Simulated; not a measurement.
Question: All-electron atom: Mc in [Rn] 5f14 6d10 7s2 7p3 (a chosen configuration; the ground configuration is not known). Calculated with a radial shooting solver on a logarithmic mesh with Libxc functionals: Dirac Kohn-Sham, exchange-only LDA, spin-unpolarised, spherical densities, finite nucleus; open shells are shared between the two j in proportion to 2j + 1; Fermi nuclear charge, rms radius 6.1 fm (estimated from 0.836 A^(1/3) + 0.57 fm). Some entries of the table are withheld. Estimate them.

| orbital | occ. | eigenvalue (hartree) | r(max) (bohr) | <r^2> (bohr^2) |
|---|---|---|---|---|
| 1s1/2 | 2 | -7560.904 | 0.004897 | 0.0001281 |
| 2s1/2 | 2 | -1556.970 | 0.03285 | 0.001807 |
| 2p1/2 | 2 | (1) | 0.02089 | 0.001142 |
| 2p3/2 | 4 | (2) | 0.03350 | 0.002288 |
| 3s1/2 | 2 | -419.8710 | 0.09511 | 0.01204 |
| 3p1/2 | 2 | -401.9503 | 0.08601 | 0.01042 |
| 3p3/2 | 4 | -289.1784 | 0.1103 | 0.01639 |
| 3d3/2 | 4 | -259.8821 | 0.08314 | 0.01195 |
| 3d5/2 | 6 | -241.2978 | 0.08899 | 0.01345 |
| 4s1/2 | 2 | -121.5918 | 0.2109 | 0.05415 |
| 4p1/2 | 2 | -112.5511 | 0.2047 | 0.05213 |
| 4p3/2 | 4 | -80.12875 | 0.2490 | 0.07603 |
| 4d3/2 | 4 | -65.79966 | 0.2349 | 0.07176 |
| 4d5/2 | 6 | -60.72614 | 0.2461 | 0.07843 |
| 4f5/2 | 6 | -41.94702 | 0.2001 | 0.06647 |
| 4f7/2 | 8 | -40.44059 | 0.2048 | 0.06937 |
| 5s1/2 | 2 | -32.48366 | 0.4186 | 0.2071 |
| 5p1/2 | 2 | -28.33766 | 0.4207 | 0.2130 |
| 5p3/2 | 4 | -18.83079 | 0.5031 | 0.3065 |
| 5d3/2 | 4 | -12.72957 | 0.5175 | 0.3414 |
| 5d5/2 | 6 | -11.41188 | 0.5402 | 0.3734 |
| 6s1/2 | 2 | -6.36268 | (3) | 0.8332 |
| 6p1/2 | 2 | -4.79955 | 0.8550 | 0.9343 |
| 5f5/2 | 6 | -4.14898 | (4) | 0.4899 |
| 5f7/2 | 8 | -3.85696 | (5) | 0.5134 |
| 6p3/2 | 4 | -2.68085 | 1.045 | 1.446 |
| 6d3/2 | 4 | -0.85063 | 1.218 | 2.309 |
| 6d5/2 | 6 | -0.66889 | 1.290 | 2.672 |
| 7s1/2 | 2 | -0.62997 | (6) | 4.849 |
| 7p1/2 | 1 | -0.28273 | 2.094 | 7.302 |
| 7p3/2 | 2 | -0.09689 | 2.916 | 16.19 |

Answer: 
(1) 2p1/2 eigenvalue (hartree): -1522.765
(2) 2p3/2 eigenvalue (hartree): -1058.482
(3) 6s1/2 r(max) (bohr): 0.8205
(4) 5f5/2 r(max) (bohr): 0.5730
(5) 5f7/2 r(max) (bohr): 0.5850
(6) 7s1/2 r(max) (bohr): 1.821

Time and hardware: the run behind this took 0.33 s (wall time) on one thread (processor not recorded).
